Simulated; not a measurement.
C4H3F3 (`FCC#CC(F)F`). Charge 0, multiplicity 1.

Cartesian coordinates in Å:
```
F 1.0375 2.2786 -1.4011
C 1.5111 1.2840 -0.5736
C 0.4478 0.3824 -0.1712
C -0.4105 -0.3793 0.1781
C -1.4965 -1.2688 0.5653
F -1.2336 -2.5424 0.1833
F -1.6566 -1.2743 1.9112
H 1.9580 1.7542 0.3077
H 2.2882 0.7314 -1.1105
H -2.4454 -0.9658 0.1107
```

(1) List the harmonic frequencies (cm⁻¹, unscaled) at PBE0-D4/def2-TZVP. (An estimate is asked.)

(2) Is this a minimum?

(3) Give the ideal-gas thermochemistry at 298.15 K and 1 bar (rigid rotor, harmonic oscillator; point group Cs, symmetry number 1).

(4) And at 400, 500, 600, 800 and 1000 K?

(5) Rotational constants (cm⁻¹)?

Results:

(1) The calculation gave: 26, 104, 106, 227, 312, 448, 551, 559, 638, 855, 1022, 1070, 1107, 1107, 1199, 1263, 1360, 1398, 1400, 1479, 2388, 3058, 3080, 3101.

(2) Yes, all 24 modes are real.

(3) Zero-point energy 166.6 kJ/mol; H(298) − E = 187.8 kJ/mol; entropy 364.5 J/(mol·K), of which translation 167.3, rotation 118.2, vibration 79.1; G(298) − E = 79.1 kJ/mol. Modes under 100 cm⁻¹ are hindered rotations or soft bends, so the harmonic entropy is rough.

(4) 
| T (K) | H − E (kJ/mol) | S (J/mol/K) | G − E (kJ/mol) |
| --- | --- | --- | --- |
| 400 | 199.2 | 397.4 | 40.3 |
| 500 | 212.3 | 426.5 | -0.9 |
| 600 | 226.9 | 453.0 | -44.9 |
| 800 | 259.6 | 499.9 | -140.4 |
| 1000 | 295.6 | 540.1 | -244.4 |

(5) 0.2613, 0.032, 0.03031.

Wall times of runs on this molecule (10 atoms): PBE0-D4/def2-TZVP relaxation, 25 s; PBE0-D4/def2-TZVP vibrational analysis, 2.7 min. They ran on 4 threads of Arm Neoverse V2. The hosts were shared with other jobs. The program was a development build.
